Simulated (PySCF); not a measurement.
# AtSe₂⁺: from structure and modes to constants

Computed with PySCF, PBE0, basis At def2-TZVP with ECP60, Se def2-TZVP (scalar-relativistic core potentials, no spin–orbit coupling, density fitting).

The singlet minimum has C2v symmetry. Masses (u): At 209.98713, Se 79.91652.

```xyz
3
charge 1 multiplicity 1, angstrom
At    0.0000    0.0000   -0.5786
Se    2.0517    0.0000    0.7602
Se   -2.0517    0.0000    0.7602
```

Harmonic wavenumbers (cm⁻¹): 84.6 (a1, ×1), 262.4 (a1, ×1), 276.2 (b2, ×1).

Q: Find the principal moments of inertia and the rotational constants. What kind of rotor is it?

A: About the centre of mass I = 162.67, 672.81, 835.48 u Å². With B = 16.8576/I this gives 0.1036, 0.02506, 0.02018 cm⁻¹. The molecule is an asymmetric top with κ = -0.88.

Q: What is the harmonic zero-point energy?

A: Half the sum of all 3 wavenumbers, 623/2 = 312 cm⁻¹, which is 3.7 kJ/mol (1 cm⁻¹ = 0.0119627 kJ/mol).

Q: Find the vibrational entropy and heat capacity at 298.15 K.

A: With u = 1.43878 ω/T, each mode gives S = R[u/(eᵘ−1) − ln(1−e⁻ᵘ)] and C = R u² eᵘ/(eᵘ−1)².
```tsv
ω (cm⁻¹)	u	S (J/(mol K))	C (J/(mol K))
84.6	0.408	15.82	8.20
262.4	1.266	6.89	7.29
276.2	1.333	6.51	7.19
```
The sums over all modes are S = 29.2 and C = 22.7 J/(mol K); the softest mode gives 54 % of the entropy.

Other isomers or separated fragments may lie lower. With an element this heavy the missing spin–orbit coupling can shift these numbers.

The PySCF run behind this (3 atoms in its input) took 46 s of wall time on 4 threads (processor not recorded).
